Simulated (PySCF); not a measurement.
B(H)3(PH3) (BH6P), SMILES B.P (of its parts, which are bonded in the computed structure), neutral, multiplicity 1.

Geometry: B3LYP-D3(BJ)/def2-TZVP. The isomer is the one that the SMILES or the coordinates give; other isomers of the formula were not compared.

Calculation: CAM-B3LYP/def2-TZVPD (PySCF).

Gas-phase values at a fixed geometry.

Computed frontier levels, gap, dipole moment and polarisability:
```yaml
highest_occupied_level: -10.04 eV
lowest_empty_level: 0.37 eV
orbital_gap: 10.42 eV
dipole_moment: 4.09 D
quadrupole, principal values (traceless, Buckingham form, about the centre of nuclear charge): -3.76, 1.88, 1.88 D·Å
mean_static_polarisability: 47.3 bohr³ (7.01 Å³)
polarisability_principal_values: 42.4, 42.4, 57.1 bohr³
```
